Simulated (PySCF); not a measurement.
Geometry:
```tsv
atom	x (Å)	y (Å)	z (Å)
Cu1	0.000	-0.006	0.014
C2	-0.027	-0.015	2.010
O3	-0.031	-0.018	3.131
C4	1.894	-0.018	-0.618
O5	2.955	-0.023	-0.978
C6	-0.903	1.629	-0.687
O7	-1.399	2.547	-1.095
C8	-0.923	-1.628	-0.695
O9	-1.433	-2.537	-1.107
```

Total charge +1.

Geometry: PBE0-D3(BJ)/def2-SVP; GIAO absolute shieldings from PySCF 2.14, gas phase, non-relativistic, averaged over equivalent atoms.

At PBE0/pcSseg-1 (pcSseg-2 on Cu) (209 basis functions, 44 s wall time on 1 thread of an Arm Neoverse V1, shared host):
```
      atoms  σ (ppm)
        Cu1    318.9
C2/C4/C6/C8      5.3
O3/O5/O7/O9    -90.0
```

Q: Estimate the result of repeating the calculation with B3LYP/pcSseg-1 (pcSseg-2 on Cu).

A: 
```
      atoms  σ at B3LYP/pcSseg-1 (pcSseg-2 on Cu)  change
        Cu1                                 272.1   -46.8
C2/C4/C6/C8                                   2.2    -3.1
O3/O5/O7/O9                                 -90.8    -0.8
```

The largest change is at Cu1 (Cu bonded to 4 C). Cost: 209 basis functions, 29 s wall time on 1 thread of an Arm Neoverse V1, shared host.
